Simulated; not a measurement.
All-electron atom: U XLVIII in [Kr] 4d9.

Calculated with a radial shooting solver on a logarithmic mesh with Libxc functionals: scalar-relativistic Kohn-Sham, r2SCAN, spin-polarised, spherical densities, finite nucleus; open shells are filled with parallel spins first (spin-orbit coupling, left out, can overturn this in heavy ions); meta-GGA in the generalised Kohn-Sham scheme; Fermi nuclear charge, rms radius 5.8571 fm.

Energy parts (Ry):
| part | energy |
|---|---|
| total | -52993.4109 |
| kinetic | 62736.5533 |
| electron-nucleus | -126552.6307 |
| Hartree | 11584.3812 |
| exchange-correlation | -761.7147 |

Orbitals (lengths in bohr, moments of r in powers of bohr; r(90%) holds 90 % of the orbital's charge):
| orbital | occ. | eigenvalue (Ry) | r(90%) | <r^4> | <1/r> |
|---|---|---|---|---|---|
| 1s up | 1 | -8691.875 | 0.0253 | 1.962e-07 | 122.6 |
| 1s down | 1 | -8691.875 | 0.0253 | 1.962e-07 | 122.6 |
| 2s up | 1 | -1760.119 | 0.0896 | 0.00002685 | 28.91 |
| 2s down | 1 | -1759.966 | 0.0896 | 0.00002685 | 28.91 |
| 2p up | 3 | -1490.450 | 0.0874 | 0.00002442 | 24.15 |
| 2p down | 3 | -1490.322 | 0.0874 | 0.00002442 | 24.15 |
| 3s up | 1 | -564.2812 | 0.215 | 0.0009125 | 10.76 |
| 3s down | 1 | -564.2490 | 0.215 | 0.0009120 | 10.76 |
| 3p up | 3 | -488.7650 | 0.225 | 0.001073 | 9.421 |
| 3p down | 3 | -488.7209 | 0.225 | 0.001072 | 9.421 |
| 3d up | 5 | -424.0835 | 0.211 | 0.0008151 | 8.722 |
| 3d down | 5 | -423.9774 | 0.211 | 0.0008148 | 8.721 |
| 4s up | 1 | -247.2471 | 0.426 | 0.01444 | 5.025 |
| 4s down | 1 | -246.9480 | 0.426 | 0.01445 | 5.023 |
| 4p up | 3 | -220.2176 | 0.452 | 0.01813 | 4.518 |
| 4p down | 3 | -219.9268 | 0.452 | 0.01816 | 4.516 |
| 4d up | 5 | -194.5025 | 0.461 | 0.01923 | 4.188 |
| 4d down | 4 | -194.2051 | 0.461 | 0.01926 | 4.186 |
| 5s up | 0 | -135.7631 | 0.731 | 0.1286 | 2.816 |
| 5s down | 0 | -135.6061 | 0.732 | 0.1291 | 2.813 |
| 5p up | 0 | -123.9560 | 0.776 | 0.1625 | 2.577 |
| 5p down | 0 | -123.8172 | 0.777 | 0.1631 | 2.574 |

The highest occupied level is 4d down at -2642.3 eV. For comparison, the ionisation energy in NIST's Atomic Spectra Database is 2646 eV (theoretical). In exact Kohn-Sham theory the highest level is minus the ionisation energy; the functional's error, spin-orbit coupling or QED terms that a run lacks, the filling of open shells and the uncertainty of a tabulated value can all part the two.

Cost: the calculation behind this took 0.16 s of wall time on one thread (processor not recorded).
